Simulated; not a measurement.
PBE against B3LYP (VWN5) for C2H6Al2 (SMILES C=[C]([AlH2])[AlH2]), multiplicity 1. Each level is taken at its own relaxed geometries (where no basis is named, def2-TZVP; correlated levels with the program's default frozen cores; DFT functionals carry a dispersion term only where D3 is named).

The structure compared is the lowest at B3LYP (VWN5) among those that both levels reach and that pass the checks made (modes over 15 cm⁻¹, clear bonding, no singlet with degenerate open orbitals and, where defined, T1 under 0.022 for singlets or 0.03 for open shells and <S²> within 0.1 of the pure value). Its geometry at B3LYP (VWN5):

```xyz
10

C      0.1386    -1.2795    -0.6892
C      0.0103    -0.0953    -0.0514
Al     1.6684     0.8835     0.2564
Al    -1.8084     0.4083     0.4394
H     -0.7083    -1.9290    -0.9248
H      1.0993    -1.6819    -1.0201
H      1.6840     2.2862     0.9912
H      3.0216     0.2313    -0.2546
H     -2.9828    -0.5895     0.0615
H     -2.1230     1.7659     1.1916
```
Charge 0, spin multiplicity 1.

| quantity | PBE | B3LYP (VWN5) | MP2 | PBE − B3LYP (VWN5) |
|---|---|---|---|---|
| [AlH2][Al]1[CH2][CH2]1 (C2v) above [CH2][C]([AlH2])[AlH2] (C2v) (kcal/mol) | 3.6 | 13.5 | 14.8 | -9.9 |
| mean Al–H bond (Å) | 1.600 | 1.585 | 1.582 | +0.015 |
| mean C–Al bond (Å) | 1.957 | 1.950 | 1.950 | +0.007 |
| mean C–C bond (Å) | 1.359 | 1.351 | 1.361 | +0.008 |
| mean C–H bond (Å) | 1.102 | 1.093 | 1.094 | +0.009 |
| highest mode (cm⁻¹) | 3013 | 3083 | 3132 | -70 |
| harmonic zero-point energy (kcal/mol) | 35.26 | 36.47 | 37.04 | -1.21 |

Energy differences are electronic, without zero-point terms. The ab initio and DFT runs are restricted. MP2 started from a stationary point reached with B3LYP (VWN5)/def2-TZVP. Only some starts were tried; other isomers or loose complexes may lie lower. Modes are matched by rank, not by symmetry. 

B3LYP (VWN5) is itself an approximate functional, so these are differences between two approximations. Differences are taken before rounding.
The multiplicity was held at 1; other spin states were not compared, and one may lie lower.
Bonds are judged by distance (1.2 times the sum of covalent radii, 1.32 for bridging hydrogen, 1.5 where pieces are held stiffly; atoms across a flat four-ring of two O, N, S or halogen bridges, and doubly bridged s-block atoms, are not joined).
